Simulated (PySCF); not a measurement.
Ligands exchanged one at a time, B I-SH. Gas-phase values, no solvent. One relaxed conformer stands for each flexible species; it need not be the lowest. Strings in code marks are SMILES.

The S1–T1 gap (TDA) from two functionals at the same geometries (PBE0-D3(BJ)/def2-TZVP), both in PySCF: PBE-D3(BJ)/def2-TZVP and TPSSh-D3(BJ)/def2-TZVP. Excitations are Tamm–Dancoff values on a coarser integration grid, without spin–orbit coupling, which in the iodides mixes singlets and triplets and can shift levels by as much as these gaps. The basis has no diffuse functions, so Rydberg states are missing or too high.

```json
[
 {"species": "0 of 3 I replaced by SH (`IB(I)I`)", "PBE-D3(BJ)/def2-TZVP (eV)": "0.15"},
 {"species": "1 of 3 I replaced by SH (`IB(I)S` (H–S–B–I torsion 180°))", "PBE-D3(BJ)/def2-TZVP (eV)": "0.13"},
 {"species": "2 of 3 I replaced by SH (`IB(S)S` (H–S–B–I torsion 180°, I–B–S–H torsion -180°))", "PBE-D3(BJ)/def2-TZVP (eV)": "0.25"},
 {"species": "3 of 3 I replaced by SH", "PBE-D3(BJ)/def2-TZVP (eV)": "0.37"}
]
```

**Question.** What does TPSSh-D3(BJ)/def2-TZVP give for each?

**Answer.** 
- 0 of 3 I replaced by SH (`IB(I)I`): 0.15
- 1 of 3 I replaced by SH (`IB(I)S` (H–S–B–I torsion 180°)): 0.14
- 2 of 3 I replaced by SH (`IB(S)S` (H–S–B–I torsion 180°, I–B–S–H torsion -180°)): 0.36
- 3 of 3 I replaced by SH: 0.62
Over these rows, none with an instability flagged (it was tested for open shells, ions and some series alone), PBE minus TPSSh-D3(BJ): mean -0.09 eV, from -0.25 eV to 0.00 eV.
